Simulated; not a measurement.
`[NH2][GeH2][NH2]` + CH₃OH → `[NH2][GeH2][CH2]O` + NH₃  (formal exchange of groups at a Ge–N bond)

Program: an electronic-structure code. Geometries: PBE0-D4/def2-TZVP. ΔE: electronic, gas phase. CBS: MP2 limit from def2 TZ/QZ plus the TZ coupled-cluster correction, frozen cores. This one scheme is used for every species. DFT in def2-TZVPP. For Ge outer-core shells are correlated without core-valence functions, which leaves a few kJ/mol of doubt a bond. Scalar relativity is left out up to krypton. One conformer a species, not always the lowest.

| species | PBE0-D4 energy (Eh) |
| --- | --- |
| `[NH2][GeH2][NH2]` | -2189.80004 |
| CH₃OH | -115.64111 |
| `[NH2][GeH2][CH2]O` | -2248.91740 |
| NH₃ | -56.51608 |

(1) Work out ΔE.

Largest T1 diagnostic among the species: 0.011.

Answers

(1) ΔE = (-2248.91740) + (-56.51608) − (-2189.80004) − (-115.64111) = 0.00767 Eh = +4.8 kcal/mol. CCSD(T)/CBS gives +5.8 kcal/mol.

From PBE to PBE0 (25 % exact exchange), in def2-TZVPP and without D4, ΔE moves by +1.4 kcal/mol. In def2-TZVPP, CCSD(T) changes the Hartree–Fock value by −6.1 kcal/mol (the triples alone add −0.9 kcal/mol) and MP2 changes it by −5.9 kcal/mol.

Wall times of runs on species here (4 to 11 atoms): PBE0-D4/def2-TZVPP single point (4 runs), 0.46 to 4.9 s each on 2 to 4 threads; PBE0-D4/def2-TZVP vibrational analysis (3 runs), 7.5 to 41 s each on 2 threads. They ran on AMD EPYC 7R13 or Arm Neoverse N1 (where recorded). Some hosts were shared with other jobs. The program was a development build.
